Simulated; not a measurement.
Species: C3H8Si, SMILES `C(C=[SiH2])C` (C–C–C–Si torsion 119°) (charge 0, multiplicity 1), formula C$_{3}$H$_{8}$Si.

Problem. How many basis functions does frozen-core CCSD(T)/cc-pVTZ // PBE0-D3(BJ)/def2-TZVP use, how many core orbitals are frozen, and how many electrons are correlated?

Solution. 236 basis functions and 8 frozen orbitals, which leaves 24 correlated electrons. Core time is of the order of minutes.
